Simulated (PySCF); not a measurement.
PySCF was given this input:
```python
from pyscf import gto, scf, dft

mol = gto.Mole()
mol.atom = '''
    P    -0.00000000   -0.00000000   -1.02596741
    P     0.00000000    0.00000000    0.87502951
    H     0.00000000    0.00000000    2.26406841
'''
mol.basis = 'sto-3g'
mol.charge = 1
mol.verbose = 4
mol.build()

mf = dft.RKS(mol)
mf.xc = 'm062x'
mf.kernel()
mf.analyze()
```

Task: What does this run give for the total energy, nuclear repulsion energy, HOMO-LUMO gap, number of basis functions, HOMO energy?

Result: 
```
Item                              Value
-------------------------  ------------
total energy               -675.2915 Eh
nuclear repulsion energy     70.7600 Eh
HOMO-LUMO gap                   8.18 eV
number of basis functions            19
HOMO energy                   -13.74 eV
```
